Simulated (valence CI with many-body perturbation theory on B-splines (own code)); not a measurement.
## Sensitivity of CI+MBPT for Ts LXXVIII

Computed by relativistic CI+MBPT: four valence electrons over a frozen Dirac-Fock core [Kr], radial functions for each j: 6 s, 6 p, 5 d, 5 f, 1 g, with the one-electron correlation potential Σ1, the two-electron term Σ2, the three-electron term Σ3, Breit, model QED; selected CI, second order for the rest, scaled by the run's own slope (own B-spline code, finite nucleus).

No measured spectrum was set against this ion. As an estimate, large intervals hold to a few tenths of a per cent, small ones and those within an open d or f shell to about a per cent. The list stops below the first excitations out of the core. Only levels of the ground parity were solved; by the run's estimate the other parity begins above the list, which can be wrong where configurations are misplaced. The start configuration was taken from a lighter ion of the sequence.

The reference run has the lowest level (4d3/2^4) J=0 and an ionisation energy of 6341.30 eV. Its largest variational space holds 7045 state functions.

Levels are named by their leading jj configuration (3d3/2^4 stands for four electrons in 3d with j = 3/2), which in mixed levels can hold well under half, so a name can repeat and another be missing.

Changed runs:
A. size limit of the variational space 10000 → 3000
B. cutoff of virtual states (hartree) 27378 → 21840; Breit term on → off
C. averaging of valence orbitals over low configurations on → off
D. correlating orbitals by l 3 3 3 3 1 → 0 0 0 0 0 (bad on purpose)

Excitation energies of the reference run in cm⁻¹, and shifts in cm⁻¹:

```
                 Level  Reference     A       B        C      D
   (4d3/2^3 4d5/2) J=1    1533850  -0.1  +22182      +26   -852
   (4d3/2^3 4d5/2) J=4    1607800  -3.1  +29076     +4.5   -285
   (4d3/2^3 4d5/2) J=2    1634220  -3.1  +25033      -16   +261
   (4d3/2^3 4d5/2) J=3    1650290  -3.4  +25636      -15   +254
Ionisation energy (eV)    6341.30     0   +7.94  +0.0098  -0.33
```

Run times: 5 timed runs behind this took 18 to 28 s of wall time each (median 25 s), on one thread of Arm Neoverse V2. The hosts were shared with other jobs.
